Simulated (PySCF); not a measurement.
Isomers of C6H8F2, one GFN2-xTB conformer each. Single-point energies are computed at PBE0/pcSseg-1 (PySCF, gas phase, no added dispersion term), electronic only.

| SMILES | GFN2-xTB relative energy (kcal/mol) |
| --- | --- |
| C[C@@]12C[C@@H]1[C@@H]2C(F)F | 12.2 |
| CC(C)=C/C(F)=C/F | 0.0 |
| FCC1(CF)[C@@H]2C[C@@H]21 | 18.8 |

Conformers: `[CH3:1][C@@:2]12[CH2:3][C@@H:4]1[C@@H:5]2[CH:6]([F:7])[F:8]` with C4–C5–C6–F7 -145°; `[CH3:1][C:2]([CH3:3])=[CH:4]/[C:5]([F:6])=[CH:7]/[F:8]` with C2–C4–C5–F6 3°; `[F:1][CH2:2][C:3]1([CH2:4][F:5])[C@@H:6]2[CH2:7][C@H:8]12` with F1–C2–C3–C4 173°, C2–C3–C4–F5 53°.

Question: What does PBE0/pcSseg-1 give for the same structures?

Answer: 
```json
{"SMILES": "CC(C)=C/C(F)=C/F", "PBE0/pcSseg-1 E (Eh)": "-432.57249", "PBE0/pcSseg-1 (kcal/mol)": "0.0", "GFN2-xTB (kcal/mol)": "0.0", "point group": "near Cs"}
{"SMILES": "C[C@@]12C[C@@H]1[C@@H]2C(F)F", "PBE0/pcSseg-1 E (Eh)": "-432.55657", "PBE0/pcSseg-1 (kcal/mol)": "10.0", "GFN2-xTB (kcal/mol)": "12.2", "point group": "C1"}
{"SMILES": "FCC1(CF)[C@@H]2C[C@@H]21", "PBE0/pcSseg-1 E (Eh)": "-432.53467", "PBE0/pcSseg-1 (kcal/mol)": "23.7", "GFN2-xTB (kcal/mol)": "18.8", "point group": "C1"}
```

Both levels put the same isomer lowest; measured from each level's own lowest isomer, the values differ by up to 4.9 kcal/mol (FCC1(CF)[C@@H]2C[C@@H]21: 18.8 against 23.7). As drawn, the lowest has a C=C bond outside aromatic rings, which the highest lacks; the highest has a three-membered ring and a quaternary carbon, which the lowest lacks.

Question: Which frontier levels, dipoles and rotational constants go with these structures?

Answer: 
```tsv
SMILES	HOMO (eV, PBE0/pcSseg-1)	LUMO (eV)	dipole (D)	A, B, C (MHz)
CC(C)=C/C(F)=C/F	-6.32	-0.70	2.84	4981, 1024, 858.9
C[C@@]12C[C@@H]1[C@@H]2C(F)F	-7.28	1.49	3.03	3680, 1370, 1200
FCC1(CF)[C@@H]2C[C@@H]21	-7.38	1.57	1.53	2357, 2070, 1251
```

Question: As an exercise, what shares would exp(−E/RT) give at 1000 K from these electronic energies alone (no entropy, no degeneracies)?

Answer: RT = 1.987 kcal/mol: CC(C)=C/C(F)=C/F 99.3 %, C[C@@]12C[C@@H]1[C@@H]2C(F)F 0.7 %, FCC1(CF)[C@@H]2C[C@@H]21 under 0.1 %.

Timing: 3 timed runs behind this (PBE0/pcSseg-1 NMR shielding; inputs of 16 atoms) needed 24 to 54 s of wall time each, on one thread of Arm Neoverse N1 or Intel Xeon Platinum 8488C. The hosts were shared with other jobs, which can slow a run.
